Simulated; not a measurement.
Question: Spin polarisation of the 4f7 shell in Gd3+. Start: [Xe] 4f(up 3.5, down 3.5); electrons of 4f are moved from spin down to spin up, other shells keep equal spins. All-electron calculation, scalar-relativistic Kohn-Sham, PBEsol, spin-polarised, spherical densities, finite nucleus; Fermi nuclear charge, rms radius of each element as measured or else 0.836 A^(1/3) + 0.57 fm. Program: a radial shooting solver on a logarithmic mesh with Libxc functionals. Estimate the energy gained and the exchange splitting at a moment of 7 Bohr magnetons.

Answer: At moment 7 the spin-polarisation energy is -9.389 eV and the 4f exchange splitting 5.358 eV, that is 0.765 eV per Bohr magneton; E = -I m^2/4 would give I = 0.766 eV.

Time and hardware: of two timed runs behind this, the shorter took 0.19 s of wall time and the longer 0.2 s, on one thread (processor not recorded).
